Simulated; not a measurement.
The structure below was handed to an optimiser as a first guess. [GaH2F2]−, start shape: square pyramidal with the centre at the apex.

```xyz
5

Ga    -0.0487    -0.0487     0.5801
F      1.6282    -0.0487    -0.2018
F     -0.0487     1.6282    -0.2018
H     -1.4821    -0.0487    -0.0882
H     -0.0487    -1.4821    -0.0882
```
Charge -1, spin multiplicity 1.

Does this structure survive relaxation with PBE/def2-TZVPD, restricted, and what comes out?

After 7 energy evaluations the energy has fallen by 225.3 kJ/mol and the intended bonds are there, in a shape that is four-coordinate with largest angles of 173° and 173°, trans F/H, F/H. The end point (C2v): first-order saddle, 533i cm⁻¹. The lowest imaginary mode moves mainly H4, H5. The symmetry of the start probably held the run here.
Pushed off the saddle, the structure relaxes by a further 158.9 kJ/mol and now the bonds are those of the previous point, in a shape that is tetrahedral (now against before: Ga–H 1.61 against 1.66 Å; sorted bond angles differing by up to 65°). The end point (C2v): minimum.

Final distances Ga1–F2 1.858 Å, Ga1–F3 1.858 Å, Ga1–H4 1.611 Å, Ga1–H5 1.611 Å; angles at Ga1 105, 108, 108, 108, 108, 120°.

Bonds are judged by distance (1.2 times the sum of covalent radii, 1.32 for bridging hydrogen, 1.5 where pieces are held stiffly; atoms across a flat four-ring of two O, N, S or halogen bridges, and doubly bridged s-block atoms, are not joined).
